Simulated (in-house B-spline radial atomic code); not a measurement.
## Ionising Pa6+ with different functionals

Computed with a radial B-spline atomic code at the basis-set limit: four-component Dirac-Coulomb Hamiltonian, Fermi nucleus of rms radius 5.69952 fm, spin-restricted, spherical fractional occupations for the functionals, and exact exchange of hybrids averaged over the configuration. The ionisation energy is the difference of two self-consistent energies, [Xe] 4f14 5d10 6s2 6p5 → [Xe] 4f14 5d10 6s2 6p4, without Breit or QED terms; ε is the level of the shell that loses the electron (mean over j). The electron is taken from both j subshells in proportion to 2j + 1, so the result is a j average, not the step between ground levels.

| method | rung | ΔSCF (eV) | -ε(6p) (eV) |
| --- | --- | --- | --- |
| B3LYP | global hybrid | 90.13 | 84.93 |
| B97-1 | global hybrid | ? | ? |
| CAM-B3LYP | range-separated hybrid | 90.12 | 86.77 |
| LC-wPBE | range-separated hybrid | ? | ? |

Problem. What does LC-wPBE give?

Solution. ΔSCF 90.12 eV, and -ε(6p) = 88.26 eV.

Problem. What does B97-1 give?

Solution. ΔSCF 90.05 eV, and -ε(6p) = 84.95 eV.

Problem. Among the functionals, which spreads more, the ΔSCF values or the orbital energies?

Solution. The orbital energies: ΔSCF values span about 0.08 eV and the orbital energies 3.33 eV; here energy differences depend much less on the functional than eigenvalues do.

Problem. How do they compare with the NIST value?

Solution. NIST lists 85 eV ± 2 (tabulated theory, ground level to ground level). Errors run from +4.95 to +5.03 eV. The correlated functionals all miss on the same side by more than they spread, so the cause is common to them (Breit-QED terms, spin polarisation, the choice among j levels, multiplet and fine-structure energies, or a listed next ion that isn't the cheapest removal here) and closeness doesn't rank the functionals.

Cost: 4 timed runs behind this took 4.5 to 17 s of wall time each, on one thread (processor not recorded).
